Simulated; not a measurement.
Start from `[CH3][Ge][O][SiH3]` and change one atom or group to get `[SiH3][O][GeH]`.

PBE0-D4/def2-TZVP geometries, multiplicity 1. Each molecule was computed in one conformer, which needn't be the lowest.

Scalar relativity is left out up to krypton.

```json
{"property": "HOMO energy (ωB97M-V/def2-TZVPP) / eV", "`[CH3][Ge][O][SiH3]`": "-8.70"}
{"property": "LUMO energy (B3LYP/def2-TZVPP) / eV", "`[CH3][Ge][O][SiH3]`": "-2.38"}
{"property": "size of the dipole moment (B3LYP/def2-TZVPP) / D", "`[CH3][Ge][O][SiH3]`": "1.11"}
{"property": "HOMO–LUMO gap (B3LYP/def2-TZVPP) / eV", "`[CH3][Ge][O][SiH3]`": "4.00"}
{"property": "HOMO–LUMO gap (PBE/def2-TZVPP) / eV", "`[CH3][Ge][O][SiH3]`": "2.52"}
{"property": "LUMO energy (ωB97M-V/def2-TZVPP) / eV", "`[CH3][Ge][O][SiH3]`": "-0.17"}
```

Task: What does the change do to each property? (Estimate.)

Result: Computed: 
```csv
property,`[SiH3][O][GeH]`,shift
HOMO energy (ωB97M-V/def2-TZVPP) / eV,-8.98,-0.28
LUMO energy (B3LYP/def2-TZVPP) / eV,-2.75,-0.37
size of the dipole moment (B3LYP/def2-TZVPP) / D,0.91,-0.20
HOMO–LUMO gap (B3LYP/def2-TZVPP) / eV,3.91,-0.09
HOMO–LUMO gap (PBE/def2-TZVPP) / eV,2.38,-0.14
LUMO energy (ωB97M-V/def2-TZVPP) / eV,-0.53,-0.36
```

With PBE0 the HOMO falls by 0.27 eV and the LUMO falls by 0.38 eV, so the gap narrows by about 0.11 eV. PBE moves the HOMO by -0.25 eV and ωB97M-V by -0.28 eV. The zero-point energy changes by -76.1 kJ/mol with -9 modes. Dipoles are sizes alone; their direction can turn.

B3LYP here is the variant with VWN-RPA as its local correlation; programs differ in this.

Wall times of runs on species here (7 to 10 atoms): PBE0-D4/def2-TZVPP single point (2 runs), 2.2 to 6.5 s each; B97M-V/def2-TZVPP single point (2 runs), 6 to 12 s each; wB97M-V/def2-TZVPP single point (2 runs), 8 to 19 s each; PBE0-D4/def2-TZVP relaxation (2 runs), 17 to 70 s each; PBE0-D4/def2-TZVP vibrational analysis (2 runs), 73 s to 7.9 min each. They ran on 2 threads (processor not recorded). The program was a development build.
